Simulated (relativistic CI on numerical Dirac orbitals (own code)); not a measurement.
Slater and spin-orbit integrals, Fm11+

Computed by Dirac-Coulomb-Breit CI, separate exchange-only KLI orbitals for each configuration, model QED (radiative potential, 1s self-energy scaled to tabulated hydrogen-like ionisation energies), unscaled Slater integrals (own radial code, finite nucleus).

Slater integrals F^k, G^k are unscaled and averaged over j, outside the closed core [Xe] 4f14 5d10 6s2; ζ comes from projecting the Hamiltonian with its Breit term on Σ l·s of the shell.

- 5f7 6p2: F^2(5f,5f) = 112740, F^4(5f,5f) = 75355, F^6(5f,5f) = 56013, ζ(5f) = 5380.8, F^2(6p,6p) = 82447, F^2(5f,6p) = 75967, G^2(5f,6p) = 41364, G^4(5f,6p) = 32765, ζ(6p) = 127850 cm⁻¹; <r>(5f) = 0.9053, <r^2>(5f) = 0.9433, <r>(6p) = 1.307, <r^2>(6p) = 1.9 (bohr units).
- 5f8 7s: F^2(5f,5f) = 112570, F^4(5f,5f) = 75263, F^6(5f,5f) = 55947, ζ(5f) = 5108.9, G^3(5f,7s) = 8634.5 cm⁻¹; <r>(5f) = 0.9075, <r^2>(5f) = 0.9475, <r>(7s) = 2.066, <r^2>(7s) = 4.711 (bohr units).

Averages of the first 2 configurations, taken without configuration mixing, which lowers the lowest level and can move excited configurations by several eV; other configurations of the list can lie among them:

| Configuration | Parity | States | Average energy above the lowest level (eV) |
| --- | --- | --- | --- |
| 5f7 6p2 | odd | 51480 | 46.8 |
| 5f8 7s | even | 6006 | 116.8 |

Time and hardware: the run behind this took 22 s (wall time) on one thread (processor not recorded).
